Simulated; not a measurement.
Reactions of `[CH3][GeH2][O]C=O`.

Calculated with an electronic-structure code (gas phase, PBE0-D4/def2-TZVP geometries, no zero-point term in ΔE). CBS: MP2 limit from def2 TZ/QZ plus the TZ coupled-cluster correction, frozen cores. This one scheme is used for every species. Functionals use def2-TZVPP. For Ge, Se outer-core shells are correlated without core-valence functions, which leaves a few kJ/mol of doubt a bond. Scalar relativity is left out up to krypton. Each species was taken in one conformer, which may not be the lowest.

```csv
reaction,CCSD(T)/CBS(def2) (kcal/mol)
`[CH3][GeH2][O]C=O` + `[OH][Zn][O][SiH3]` → `C[O][Zn][O][SiH3]` + `O=C[O][GeH3]`,26.5
`[CH3][GeH2][O]C=O` + CH₃OH → `C[O][GeH2][CH3]` + `O=CO`,3.3
`[CH3][GeH2][O]C=O` + H₂Se → `[CH3][GeH2][SeH]` + `O=CO`,-4.2
`[CH3][GeH2][O]C=O` + `[SiH3][SiH2]S` → `CS[SiH2][SiH3]` + `O=C[O][GeH3]`,?
```

Question: Fill in the missing values. (An estimate is asked.)

Answer: The calculation gave: `[CH3][GeH2][O]C=O` + `[SiH3][SiH2]S` → `CS[SiH2][SiH3]` + `O=C[O][GeH3]`: +12.7 kcal/mol.

Largest T1 diagnostic: 0.016, for `[OH][Zn][O][SiH3]`.

Wall-clock times of runs on species here: PBE0-D4/def2-TZVP vibrational analysis (10 runs), 4.5 s to 3.5 min each. They ran on 2 to 4 threads of various AMD EPYC, Arm Neoverse and Intel Xeon processors (where recorded), plus one NVIDIA H100 GPU for one of the runs. Some shared hosts and GPUs; development build.
